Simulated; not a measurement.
Species: Ra+. Configuration: [Rn] 7p1 (not the ground configuration).

Method: scalar-relativistic Kohn-Sham, PBE, spin-polarised, spherical densities, finite nucleus; open shells are filled with parallel spins first; Fermi nuclear charge, rms radius 5.7211 fm; computed with a radial shooting solver on a logarithmic mesh with Libxc functionals.

Energy parts (eV):
part                       energy
total                  -679268.08
kinetic                 784433.44
electron-nucleus      -1707051.88
Hartree                 255212.95
exchange-correlation    -11862.59

Orbitals (lengths in bohr, moments of r in powers of bohr; r(max) is where P^2 peaks; r(90%) holds 90 % of the orbital's charge):
| orbital | occ. | eigenvalue (eV) | r(max) | r(90%) |
|---|---|---|---|---|
| 1s up | 1 | -104127.2 | 0.008785 | 0.0269 |
| 1s down | 1 | -104127.2 | 0.008785 | 0.0269 |
| 2s up | 1 | -19144.36 | 0.05166 | 0.0954 |
| 2s down | 1 | -19144.36 | 0.05166 | 0.0954 |
| 2p up | 3 | -16140.98 | 0.04364 | 0.0922 |
| 2p down | 3 | -16140.98 | 0.04364 | 0.0922 |
| 3s up | 1 | -4754.442 | 0.1459 | 0.232 |
| 3s down | 1 | -4754.440 | 0.1459 | 0.232 |
| 3p up | 3 | -3910.188 | 0.1476 | 0.241 |
| 3p down | 3 | -3910.186 | 0.1476 | 0.241 |
| 3d up | 5 | -3124.958 | 0.1204 | 0.226 |
| 3d down | 5 | -3124.956 | 0.1204 | 0.226 |
| 4s up | 1 | -1171.725 | 0.3260 | 0.492 |
| 4s down | 1 | -1171.721 | 0.3260 | 0.492 |
| 4p up | 3 | -895.3328 | 0.3463 | 0.533 |
| 4p down | 3 | -895.3294 | 0.3463 | 0.533 |
| 4d up | 5 | -599.4196 | 0.3502 | 0.569 |
| 4d down | 5 | -599.4159 | 0.3502 | 0.569 |
| 4f up | 7 | -279.6022 | 0.3080 | 0.605 |
| 4f down | 7 | -279.5982 | 0.3080 | 0.605 |
| 5s up | 1 | -249.2121 | 0.6889 | 1.03 |
| 5s down | 1 | -249.2037 | 0.6889 | 1.03 |
| 5p up | 3 | -166.6818 | 0.7652 | 1.18 |
| 5p down | 3 | -166.6736 | 0.7652 | 1.18 |
| 5d up | 5 | -76.2445 | 0.8810 | 1.46 |
| 5d down | 5 | -76.2309 | 0.8810 | 1.46 |
| 6s up | 1 | -41.9083 | 1.519 | 2.38 |
| 6s down | 1 | -41.8586 | 1.518 | 2.38 |
| 6p up | 3 | -23.4550 | 1.830 | 2.99 |
| 6p down | 3 | -23.3818 | 1.830 | 2.99 |
| 7p up | 1 | -5.5940 | 5.147 | 7.92 |

The highest occupied level is 7p up at -5.594 eV. The spin density at the nucleus is -0.6916 e/bohr^3 (1s -0.0871, 2s 0.0277, 3s 0.0311, 4s 0.0175, 5s 0.0616, 6s -0.7424). Spin moment in Bohr magnetons: 1. The density falls to 0.001 e/bohr^3 at r = 4.74 bohr. Summed over all electrons, <r^2> = 92.82 bohr^2, which gives a Langevin (diamagnetic) susceptibility term of -73.5 x 10^-6 cm^3/mol. The electron density at the nucleus is 4.848e+06 e/bohr^3 (large components only).

The calculation behind this needed 0.67 s (wall time) on one thread (processor not recorded).
